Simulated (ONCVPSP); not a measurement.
## PBE ONCV dataset for iodine, scalar-relativistic all-electron reference.

The input file (ONCVPSP 4.0.1):

```
# ATOM AND REFERENCE CONFIGURATION
# atsym  z   nc   nv     iexc    psfile
  I 53.00    9    2        4      upf
#
#   n    l    f
    1    0    2.00
    2    0    2.00
    2    1    6.00
    3    0    2.00
    3    1    6.00
    3    2   10.00
    4    0    2.00
    4    1    6.00
    4    2   10.00
    5    0    2.00
    5    1    5.00
#
# PSEUDOPOTENTIAL AND OPTIMIZATION
# lmax
    2
#
#   l,   rc,      ep,       ncon, nbas, qcut
    0    1.35    0.00    3    7    5.30
    1    2.15    0.00    4    8    3.10
    2    2.10    0.08    4    8    5.20
#
# LOCAL POTENTIAL
# lloc, lpopt,  rc(5),   dvloc0
    4    5    0.95    6.00
#
# VANDERBILT-KLEINMAN-BYLANDER PROJECTORs
# l, nproj, debl
    0    1    3.80
    1    2    0.70
    2    1    3.30
#
# MODEL CORE CHARGE
# icmod, fcfact, rcfact
    0    0.00    0.00
#
# LOG DERIVATIVE ANALYSIS
# epsh1, epsh2, depsh
   -2.00    5.00    0.02
#
# OUTPUT GRID
# rlmax, drl
    6.00    0.01
#
# TEST CONFIGURATIONS
# ncnf
    4
# nvcnf
#   n    l    f
    2
    5    0    2.00
    5    1    4.00
#
    2
    5    0    2.00
    5    1    3.00
#
    2
    5    0    2.00
    5    1    2.00
#
    2
    5    0    1.00
    5    1    6.00
#
```

Command:

```bash
oncvpsp.x < I.dat > I.out
```

Output (shortened: citation, most of the input echo, consistency checks and plot data are left out):

```
ONCVPSP  (Optimized Norm-Conservinng Vanderbilt PSeudopotential)
scalar-relativistic version 4.0.1

#   n    l    f        energy (Ha)
    1    0    2.00    -1.2121791E+03
    2    0    2.00    -1.8728461E+02
    2    1    6.00    -1.6808982E+02
    3    0    2.00    -3.7799889E+01
    3    1    6.00    -3.1580509E+01
    3    2   10.00    -2.2268858E+01
    4    0    2.00    -6.6367360E+00
    4    1    6.00    -4.6880850E+00
    4    2   10.00    -1.8477097E+00
    5    0    2.00    -6.3971309E-01
    5    1    5.00    -2.6040395E-01

Reference configufation results
  iterations    24
  all-electron total energy (Ha)   -7.11639687D+03

Begin loop to  construct optimized pseudo wave functions
and semi-local pseudopoentials for all angular momenta

Calculating optimized projector #   1

 for l=   0

    Fraction of norm inside rc  0.155872
    Optimizing pswf for qcut=   5.29 a_B^-1,  ecut=  13.99 Ha
    Residual kinetic energy error=  1.03D-03 Ha
 ERROR pspot:  first pseudo wave function has node,          program will stop
 ERROR pspot: try changing psp parameters for this l
```

The run stopped because the optimised pseudo-wave of the first projector has a node, so the radial equation cannot be inverted for a potential.

The run took about 0.22 s on one core of a shared server CPU.
